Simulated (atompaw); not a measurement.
**Scattering properties, PAW (atompaw) potential for sulfur**

| Property | Result |
| --- | --- |
| Element | sulfur (S) |
| Generator | atompaw 4.2.0.5 |
| Type | PAW |
| Functional | PBE |
| Relativity | scalar-relativistic |
| Frozen core | [Ne] |
| Valence charge | 6 |
| Reference configuration | 3s2 3p3 (charge +1) |
| Partial waves | 3s (bound): rc 1.65 bohr; 3s channel at 2 Ry: rc 1.65 bohr; 3p (bound): rc 1.65 bohr; 3p channel at 4.15 Ry: rc 1.65 bohr; 3d channel at 0.05 Ry: rc 1.65 bohr |
| Local potential | vpsmatchnc scheme with l = 3 at 0 Ry, radius 1.55 bohr |
| Core correction | smooth core density matched at 1.35 bohr |
| Augmentation charge | sinc compensation charge, radius 1.25 bohr; PAW radius 1.65 bohr; waves and projectors: custom rrkj gramschmidtortho |

The phase is arctan(r·u′/u) with u = r·R(r), unwrapped; energies in Ry, scanned from -4 to 5 Ry. A pole is an energy at which the radial function vanishes at the test radius. The pseudo phase is shifted by a multiple of π to meet the all-electron one at the reference energy, and phase errors are pseudo minus all-electron; the curves can meet again beyond the range given. Levels narrower than the energy grid can be missing from the lists of poles.

```tsv
channel	radius (bohr)	reference energy (Ry)	poles, all-electron	poles, pseudo	unbroken range about the reference energy with phases within 0.05 rad	phase error 1 Ry above the reference energy (rad)
s	1.66	-2.03	1.75	1.75	the whole range	-0.000
p	1.66	-1.23	2.91	2.91	the whole range	-0.000
d	1.66	0.05	3.68	4.20	below 4.4	+0.014
```

Phases in the d channel:

```csv
E (Ry),all-electron,pseudo
-4.00,1.242,1.246
-3.76,1.230,1.234
-3.52,1.216,1.221
-3.28,1.202,1.206
-3.04,1.185,1.190
-2.80,1.166,1.171
-2.56,1.144,1.150
-2.32,1.119,1.125
-2.08,1.090,1.095
-1.84,1.055,1.061
-1.60,1.014,1.019
-1.36,0.962,0.967
-1.12,0.898,0.903
-0.88,0.816,0.820
-0.64,0.708,0.711
-0.40,0.565,0.567
-0.16,0.373,0.374
0.08,0.126,0.126
0.32,-0.165,-0.163
0.56,-0.458,-0.452
0.80,-0.711,-0.701
1.04,-0.908,-0.895
1.28,-1.057,-1.040
1.52,-1.169,-1.150
1.76,-1.255,-1.234
2.00,-1.323,-1.299
2.24,-1.377,-1.352
2.48,-1.422,-1.395
2.72,-1.460,-1.431
2.96,-1.493,-1.462
3.20,-1.522,-1.488
3.44,-1.548,-1.511
3.68,-1.571,-1.532
3.92,-1.593,-1.551
4.16,-1.613,-1.568
4.40,-1.633,-1.584
4.64,-1.652,-1.598
4.88,-1.670,-1.612
```

Cost: the atompaw run behind this needed 1.1 s of wall time on one thread (processor not recorded).
